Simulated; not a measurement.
Born–Oppenheimer molecular dynamics of CH₅SSb (8 atoms, charge 0, multiplicity 1). It starts at the highest image of a converged band. Of that band: The profile has 2 maxima (images 5, 8) with wells between them (image 6): this band takes more than one step, which may be the mechanism or a detour left from its start path. A vibrational analysis at the climbing image gives one clearly imaginary mode, 257i cm⁻¹: a first-order saddle point.

All numbers below come from RKS B3LYP/def2-SVP.

```json
{"ensemble": "NVE (velocity Verlet)", "time step": "0.5 fs", "steps asked": "200", "starting velocities drawn for": "300 K", "seed": "5949"}
```

Frames 0.5 fs apart, positions in Å.

Velocities at 30.0 fs (Å/ps):

```
C -6.35 -0.63 1.90
Sb 1.10 0.25 -0.89
S -0.53 -0.87 1.62
H -11.47 1.22 5.50
H -8.42 8.37 11.03
H -21.27 -2.35 24.69
H 5.69 -6.50 -1.79
H -4.98 4.46 -5.59
```

```xyz
8
Properties=species:S:1:pos:R:3 time_fs=30.0 energy_less_start_eV=0.101 T=171
C -0.787 0.812 -0.344
Sb 1.240 0.505 -1.085
S 1.601 -1.336 1.191
H -0.732 1.383 0.547
H -1.395 -0.076 -0.164
H -1.397 1.339 -1.108
H 1.418 -1.757 -0.119
H 0.280 -1.448 1.454
8
Properties=species:S:1:pos:R:3 time_fs=30.5 energy_less_start_eV=0.098 T=174
C -0.791 0.812 -0.343
Sb 1.241 0.505 -1.086
S 1.601 -1.336 1.192
H -0.738 1.385 0.551
H -1.399 -0.073 -0.159
H -1.407 1.339 -1.095
H 1.421 -1.760 -0.120
H 0.277 -1.445 1.451
8
Properties=species:S:1:pos:R:3 time_fs=31.0 energy_less_start_eV=0.093 T=181
C -0.794 0.812 -0.342
Sb 1.241 0.505 -1.086
S 1.601 -1.336 1.193
H -0.744 1.389 0.558
H -1.403 -0.071 -0.153
H -1.417 1.339 -1.083
H 1.424 -1.764 -0.121
H 0.275 -1.443 1.448
8
Properties=species:S:1:pos:R:3 time_fs=31.5 energy_less_start_eV=0.087 T=188
C -0.798 0.811 -0.342
Sb 1.242 0.505 -1.087
S 1.600 -1.337 1.193
H -0.751 1.394 0.566
H -1.407 -0.071 -0.146
H -1.425 1.339 -1.071
H 1.427 -1.767 -0.122
H 0.272 -1.441 1.445
8
Properties=species:S:1:pos:R:3 time_fs=32.0 energy_less_start_eV=0.083 T=193
C -0.801 0.811 -0.341
Sb 1.242 0.505 -1.087
S 1.600 -1.337 1.194
H -0.757 1.401 0.576
H -1.410 -0.072 -0.140
H -1.433 1.341 -1.060
H 1.429 -1.771 -0.122
H 0.270 -1.438 1.442
8
Properties=species:S:1:pos:R:3 time_fs=32.5 energy_less_start_eV=0.083 T=193
C -0.805 0.810 -0.341
Sb 1.243 0.505 -1.087
S 1.600 -1.338 1.195
H -0.764 1.408 0.586
H -1.413 -0.075 -0.133
H -1.440 1.345 -1.050
H 1.432 -1.774 -0.123
H 0.267 -1.435 1.439
8
Properties=species:S:1:pos:R:3 time_fs=33.0 energy_less_start_eV=0.087 T=188
C -0.808 0.810 -0.340
Sb 1.244 0.506 -1.088
S 1.600 -1.338 1.196
H -0.770 1.416 0.596
H -1.415 -0.080 -0.126
H -1.448 1.349 -1.041
H 1.434 -1.778 -0.123
H 0.265 -1.433 1.435
8
Properties=species:S:1:pos:R:3 time_fs=33.5 energy_less_start_eV=0.093 T=181
C -0.812 0.809 -0.339
Sb 1.244 0.506 -1.088
S 1.599 -1.338 1.196
H -0.777 1.423 0.605
H -1.416 -0.085 -0.119
H -1.454 1.354 -1.033
H 1.437 -1.782 -0.123
H 0.264 -1.430 1.432
8
Properties=species:S:1:pos:R:3 time_fs=34.0 energy_less_start_eV=0.100 T=172
C -0.816 0.809 -0.338
Sb 1.245 0.506 -1.089
S 1.599 -1.339 1.197
H -0.784 1.429 0.612
H -1.417 -0.092 -0.112
H -1.461 1.361 -1.026
H 1.440 -1.785 -0.122
H 0.262 -1.427 1.428
8
Properties=species:S:1:pos:R:3 time_fs=34.5 energy_less_start_eV=0.105 T=165
C -0.820 0.809 -0.337
Sb 1.245 0.506 -1.089
S 1.599 -1.339 1.198
H -0.790 1.433 0.617
H -1.417 -0.099 -0.106
H -1.467 1.368 -1.021
H 1.442 -1.788 -0.120
H 0.261 -1.425 1.425
8
Properties=species:S:1:pos:R:3 time_fs=35.0 energy_less_start_eV=0.108 T=161
C -0.824 0.809 -0.335
Sb 1.246 0.506 -1.090
S 1.599 -1.340 1.198
H -0.797 1.437 0.620
H -1.415 -0.106 -0.099
H -1.473 1.376 -1.017
H 1.445 -1.791 -0.118
H 0.260 -1.422 1.421
8
Properties=species:S:1:pos:R:3 time_fs=35.5 energy_less_start_eV=0.108 T=161
C -0.828 0.809 -0.333
Sb 1.246 0.506 -1.090
S 1.598 -1.340 1.199
H -0.803 1.439 0.621
H -1.413 -0.113 -0.093
H -1.478 1.384 -1.014
H 1.447 -1.794 -0.116
H 0.260 -1.419 1.417
```

Of the whole run (100 fs, mean temperature of the second half 224 K): The conserved energy stayed within 0.12 meV per atom of its start (net change 0.058 meV per atom), so the integration is sound. A run of 0.1 ps of so small a system gives no equilibrium averages. The orbitals stay closed-shell, which can raise the energy where a bond breaks towards radicals; this wasn't checked here.

Time of the run: 2.7 min on 2 threads of AMD EPYC 9R45 96-Core Processor (Zen 5), with other jobs on the host, peak memory 0.19 GiB.
